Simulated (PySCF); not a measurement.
The same groups moved round the core (norbornane mercapto+boryl). Gas-phase values, no solvent. One relaxed conformer stands for each flexible species; it need not be the lowest. Strings in code marks are SMILES.

Method: PySCF with PBE0-D3(BJ)/def2-TZVP // PBE0-D3(BJ)/def2-SVP. Excitations are Tamm–Dancoff values on a coarser integration grid. The basis has no diffuse functions, so Rydberg states are missing or too high.

| species | S1 excitation (TDA) (eV) | HOMO–LUMO gap (eV) | T1 excitation (TDA) (eV) | HOMO (eV) | S1 oscillator strength |
|---|---|---|---|---|---|
| `[C@H]12CC[C@](CC1)([C@H]2S)B` | [?] | 5.42 | [?] | -6.74 | 0.003 |
| `B[C@@H]1[C@@H]2CC[C@@H](C2)[C@H]1S` | 4.30 | [?] | 4.20 | -6.68 | [?] |
| `B[C@@H]1[C@H]2CC[C@]1(S)CC2` | 4.19 | 5.24 | 4.14 | -6.63 | 0.002 |
| `B[C@@H]1[C@@H]2CC[C@H]1[C@H](S)C2` | 4.41 | 5.24 | 4.34 | -6.69 | 0.000 |
| `S[C@]12C[C@@H](B)[C@@H](C2)CC1` | 4.50 | 5.27 | [?] | -6.67 | [?] |
| `S[C@H]1[C@@H]2C[C@@H](C[C@H]2B)C1` | 4.70 | [?] | 4.51 | [?] | 0.026 |
| `B[C@@H]1C[C@@H]2C[C@H]1C[C@@H]2S` | 4.73 | 5.46 | 4.66 | -6.74 | 0.001 |
| `S[C@H]1[C@@H]2CC[C@H]1C[C@H]2B` | 4.78 | [?] | 4.59 | -6.78 | [?] |

Problem. What belongs in the gaps?

Solution. 
- `[C@H]12CC[C@](CC1)([C@H]2S)B`, S1 excitation (TDA) (eV): 4.37
- `[C@H]12CC[C@](CC1)([C@H]2S)B`, T1 excitation (TDA) (eV): 4.28
- `B[C@@H]1[C@@H]2CC[C@@H](C2)[C@H]1S`, HOMO–LUMO gap (eV): 5.31
- `B[C@@H]1[C@@H]2CC[C@@H](C2)[C@H]1S`, S1 oscillator strength: 0.002
- `S[C@]12C[C@@H](B)[C@@H](C2)CC1`, T1 excitation (TDA) (eV): 4.44
- `S[C@]12C[C@@H](B)[C@@H](C2)CC1`, S1 oscillator strength: 0.003
- `S[C@H]1[C@@H]2C[C@@H](C[C@H]2B)C1`, HOMO–LUMO gap (eV): 5.53
- `S[C@H]1[C@@H]2C[C@@H](C[C@H]2B)C1`, HOMO (eV): -6.73
- `S[C@H]1[C@@H]2CC[C@H]1C[C@H]2B`, HOMO–LUMO gap (eV): 5.58
- `S[C@H]1[C@@H]2CC[C@H]1C[C@H]2B`, S1 oscillator strength: 0.030
